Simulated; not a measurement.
Reactions of C₄H₉B, SMILES `BC=C(C)C`.

Computed with an electronic-structure code on PBE0-D4/def2-TZVP structures; ΔE is electronic, products minus reactants. CCSD(T)/CBS adds triple-zeta CCSD(T) − MP2 to the extrapolated MP2 energy (def2 sets, frozen cores). This one scheme is used for every species. Double bonds are as drawn, so ΔE can hold a change between cis and trans. DFT in def2-TZVPP. For Br outer-core shells are correlated without core-valence functions, which leaves a few kJ/mol of doubt a bond. Scalar relativity is left out up to krypton. Each species was taken in one conformer, which may not be the lowest.

```tsv
reaction	ωB97X-V (kJ/mol)	HF/CBS(def2) (kJ/mol)	PBE0-D4 (kJ/mol)
`BC=C(C)C` + `FCC(F)Br` → `BCC(F)Br` + `CC(C)=CF`	2	8	4
`BC=C(C)C` + `[NH2][AlH][OH]` → `B[O][AlH][NH2]` + `C=C(C)C`	-115	-132	-108
`BC=C(C)C` + H–F → `B/C=C(/C)F` + CH₄	3	-3	11
`BC=C(C)C` + H₂ → `C=C(C)C` + BH₃	13	-13	23
`BC=C(C)C` + `C[SiH2][SiH2]S` → `B[SiH](S)[SiH2]C` + `C=C(C)C`	46	52	45
`BC=C(C)C` + `OB[SiH2][AlH2]` → `BOB[SiH2][AlH2]` + `C=C(C)C`	-84	-95	-80
`BC=C(C)C` + `NB(F)[SiH3]` → `CNB(F)[SiH3]` + `B/C=C/C`	43	37	46
```

Question: Give the CCSD(T)/CBS values in the same order. (Estimate.)

Answer: Computed: 5, -113, 23, 15, 45, -84, 45 kJ/mol.

Largest T1 diagnostic: 0.017, for `BOB[SiH2][AlH2]`.

Wall-clock times of runs on species here (2 to 14 atoms): PBE0-D4/def2-TZVPP single point (19 runs), 0.05 to 5.5 s each; PBE0-D4/def2-TZVP vibrational analysis (14 runs), 0.15 s to 3.2 min each. They ran on 2 to 4 threads of various AMD EPYC, Arm Neoverse and Intel Xeon processors (where recorded). Some hosts were shared, and the program was a development build.
